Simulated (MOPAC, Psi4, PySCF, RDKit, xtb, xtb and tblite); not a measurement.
Two geometries of SMILES SCCC#C (C4H6S), singlet, relaxed at GFN2-xTB with one dihedral held; other torsions can differ between them too.

Structure A

```
11

C      2.2056    -0.1191    -0.3745
C      1.0476    -0.4180    -0.4103
C     -0.3681    -0.7261    -0.4143
C     -1.1064     0.0423     0.6842
S     -1.7161     1.6661     0.1067
H      3.2281     0.1135    -0.3555
H     -0.7975    -0.4895    -1.3912
H     -0.4865    -1.8008    -0.2421
H     -2.0098    -0.4883     0.9847
H     -0.4750     0.1993     1.5580
H     -0.5169     2.1616    -0.1922
```

Structure B

```
11

C      2.2604    -0.2378    -0.4424
C      1.0846    -0.4572    -0.4258
C     -0.3384    -0.7274    -0.3906
C     -1.1011     0.0279     0.7174
S     -0.0864     1.1182     1.7787
H      3.2896    -0.0386    -0.4654
H     -0.7564    -0.4602    -1.3652
H     -0.4753    -1.8043    -0.2515
H     -1.8380     0.7047     0.2871
H     -1.6161    -0.6683     1.3790
H      0.7233     0.1669     2.2369
```

### Question
Which is lower in energy at the level DF-MP2 (frozen core)/cc-pVTZ // GFN2-xTB run with Psi4, and by how much?

### Answer
A is lower, by 21.33 kJ/mol (dihedral C2–C3–C4–S5: 90° in A, 0° in B).

E(B) − E(A) in kJ/mol at the other levels, on the same two geometries: GFN2-xTB (xtb and tblite) 14.77; MMFF94 // GFN2-xTB (RDKit) 31.96; B3LYP/def2-TZVP // GFN2-xTB (Psi4) 23.13; B3LYP-D3(BJ)/def2-TZVP // GFN2-xTB (Psi4) 21.53; PBE/def2-TZVP // GFN2-xTB (Psi4) 21.22; PBE-D3(BJ)/def2-TZVP // GFN2-xTB (Psi4) 20.46; wB97X-D/def2-TZVP // GFN2-xTB (Psi4) 21.86; HF/cc-pVTZ // GFN2-xTB (Psi4) 27.56; UFF // GFN2-xTB (RDKit) 25.21; PM3, restricted, heats of formation // GFN2-xTB (MOPAC) 17.58; PM6, restricted, heats of formation // GFN2-xTB (MOPAC) 10.23; GFN1-xTB // GFN2-xTB (xtb) 11.88; restricted B3LYP/6-31G*, spherical d // GFN2-xTB (PySCF) 23.21; restricted Hartree-Fock/6-31G*, spherical d // GFN2-xTB (PySCF) 26.85; restricted M06-2X/6-31G*, spherical d // GFN2-xTB (PySCF) 20.86; restricted MP2 (frozen core)/6-31G*, spherical d // GFN2-xTB (PySCF) 22.39.
